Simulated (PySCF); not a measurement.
PySCF was given this input:
```python
from pyscf import gto, scf, cc

mol = gto.M(
    atom='''
F    -0.86134566   -0.63254016   -1.02874238
C    -0.35035604   -0.00774362    0.01889747
F    -0.84407447    1.21875581    0.05006863
F    -0.74576507   -0.64039210    1.11088556
Cl    1.42134135    0.03141469   -0.07666418
''',
    basis='sto-3g',
    verbose=4,
)

mf = scf.RHF(mol)
mf.kernel()

mycc = cc.CCSD(mf)
mycc.kernel()
et = mycc.ccsd_t()
print('E(CCSD(T)) = %.10f' % (mycc.e_tot + et))
```

Q: Predict the MP2 correlation energy from CCSD(T)/STO-3G in PySCF.

A: -0.1083 Eh

Q: Estimate the total energy that CCSD(T)/STO-3G returns for this input.

A: -786.2369 Eh

Q: Give the nuclear repulsion energy at the level CCSD(T)/STO-3G.

A: 250.0951 Eh

Q: Predict the SCF-reference HOMO-LUMO gap from CCSD(T)/STO-3G.

A: 20.45 eV

Q: Estimate the SCF-reference dipole moment that CCSD(T)/STO-3G returns for this input.

A: 1.07 D

Q: Give the number of basis functions at the level CCSD(T)/STO-3G.

A: 29
